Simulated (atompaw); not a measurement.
# What the settings do to the PAW (atompaw) potential of samarium (Sm)

Base potential:

| Quantity | Value |
| --- | --- |
| Element | samarium |
| Generator | atompaw 4.2.0.5 |
| Type | PAW |
| Functional | PBE |
| Relativity | scalar-relativistic |
| Frozen core | [Kr] 4d10 |
| Valence charge | 16 |
| Reference configuration | 4f6 5s2 5p6 5d0 6s2 6p0 |
| Partial waves | 5s (bound): rc 1.60 bohr; 6s (bound): rc 2.60 bohr; 5p (bound): rc 2.80 bohr; 6p (bound, empty): rc 3.00 bohr; 5d (bound, empty): rc 3.00 bohr; 5d channel at 5.1 Ry: rc 3.00 bohr; 4f (bound): rc 1.75 bohr; 4f channel at 0.9 Ry: rc 1.75 bohr |
| Local potential | troulliermartins scheme with l = 4 at 0.5 Ry, radius 2.95 bohr |
| Core correction | smooth core density matched at 2.70 bohr |
| Augmentation charge | besselshape compensation charge, radius 2.55 bohr; PAW radius 3.00 bohr; waves and projectors: modrrkj vanderbiltortho |

Cutoffs, loose and tight: the cutoffs (Ry, on a coarse ladder) from which the occupation-weighted sum of valence levels, in a spherical-Bessel basis at the reference potential, stays within 10 and 1 mRy of its value at 400 Ry. They see the waves, projectors and local potential, not the compensation charge or the core. A dash means not determined.

```csv
change,outcome,"cutoff, loose","cutoff, tight",bound ghosts
base,generated,40 Ry,70 Ry,none
core correction smooth core density matched at 1.66 bohr,generated,40 Ry,70 Ry,none
wave 5d channel at 5.1 Ry: rc 3.00 bohr becomes 5d channel at 5.1 Ry: rc 2.90 bohr,generated,40 Ry,70 Ry,none
"all radii scaled by about 0.81 (s 1.30, p 2.26, d 2.42, f 1.42 bohr); local potential troulliermartins scheme with l = 4 at 0.5 Ry, radius 2.38 bohr; augmentation besselshape compensation charge, radius 2.06 bohr; PAW radius 2.42 bohr; waves and projectors: modrrkj vanderbiltortho; core correction smooth core density matched at 2.18 bohr",failed: atompaw: The overlap operator has at least one negative eigenvalue!,–,–,–
"augmentation besselshape compensation charge, radius 2.55 bohr; PAW radius 3.00 bohr; waves and projectors: custom rrkj gramschmidtortho",failed: atompaw: The overlap operator has at least one negative eigenvalue!,–,–,–
wave 4f channel at 0.9 Ry: rc 1.75 bohr becomes 4f channel at 2.61 Ry: rc 1.75 bohr,generated,40 Ry,70 Ry,none
"core [Xe] 4f5, valence charge 3; reference 5d1 6s2 6p0; waves now 6s (bound): rc 3.00 bohr; 6s channel at 0.35 Ry: rc 3.00 bohr; 6p (bound): rc 3.00 bohr; 6p channel at 1.7 Ry: rc 3.00 bohr; 5d (bound): rc 3.00 bohr; 5d channel at 1.45 Ry: rc 3.00 bohr; local potential troulliermartins scheme with l = 3 at 0.5 Ry, radius 2.35 bohr; core correction smooth core density matched at 2.00 bohr; augmentation besselshape compensation charge, radius 2.75 bohr; PAW radius 3.00 bohr; waves and projectors: modrrkj vanderbiltortho",failed: atompaw: The overlap operator has at least one negative eigenvalue!,–,–,–
"local potential bessel scheme, radius 2.95 bohr",generated,40 Ry,70 Ry,none
```

(1) What comes out with this change to the base: augmentation besselshape compensation charge, radius 2.55 bohr; PAW radius 3.00 bohr; waves and projectors: custom polynom2 7 10 vanderbiltortho?

## Answers

(1) outcome: generated; cutoff, loose: 140 Ry; cutoff, tight: 300 Ry; bound ghosts: none.

Time and hardware: 9 timed runs behind this (3 unconverged or failed) lasted 17 to 23 s of wall time each (median 21 s), on one thread (processor not recorded).
